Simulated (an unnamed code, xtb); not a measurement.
## Isomers of C2H6Cl2Sn in order of energy

4 gas-phase structures of C2H6Cl2Sn, found in a search over its isomers (lower ones may exist). Each was relaxed with GFN2-xTB; where two conformers were screened, the lower at r2SCAN-D4/def2-SVP is listed:

A. `ClC[CH2][SnH2][Cl]`, a singlet
B. `C[C@H](Cl)[SnH2][Cl]`, a singlet
C. `C[CH2][SnH]([Cl])[Cl]`, a singlet
D. `[CH3][Sn]([CH3])([Cl])[Cl]`, a singlet

Problem. Estimate their order in r2SCAN-D4/def2-SVP energy at these geometries, lowest first.

Solution. Calculated order at r2SCAN-D4/def2-SVP: D (0.000), C (0.381), A (2.016), B (2.048) eV. Less than 1 kcal/mol parts A and B, so the order within that pair means little.

Energies above the lowest of each column, in eV; the last columns are at PBE0-D3(BJ)/def2-SVP geometries and were run for some of them only (a dash: not run or not comparable):

| structure | GFN2-xTB | HF/STO-3G | r2SCAN-D4/def2-SVP | PBE0-D3(BJ)/def2-SVP | CCSD(T)/def2-SVP + ΔMP2/def2-TZVPP |
| --- | --- | --- | --- | --- | --- |
| D | 0.271 | 0.000 | 0.000 | 0.000 | 0.000 |
| C | 0.000 | 0.635 | 0.381 | 0.351 | 0.516 |
| A | 1.336 | 2.643 | 2.016 | – | – |
| B | 1.371 | 2.750 | 2.048 | – | – |

CCSD(T)/def2-SVP + ΔMP2/def2-TZVPP puts D lowest of those it was run on; GFN2-xTB picks C. Some further structures that were screened fall inside this span and aren't listed. Flexible structures stand in one conformer each, not always the lowest. Frequencies (PBE0-D3(BJ)/def2-SVP) were run for C, D alone. The ΔMP2 step shifts differences by up to 0.190 eV, which makes them less sure. Atoms past krypton carry core potentials in the def2 sets, without spin–orbit terms. ΔMP2 is the change of the MP2 energy from the smaller to the larger basis.

Over these structures GFN2-xTB departs from r2SCAN-D4/def2-SVP by 0.319 eV on average once a common shift is removed. The r2SCAN-D4/def2-SVP energy: about 1.6 s on a shared host (unnamed code, xtb 6.7.1).

Hardware for the timed runs behind this: 2 threads of Intel Xeon Platinum 8488C (Sapphire Rapids). The machines were shared, and the unnamed code was a development build.
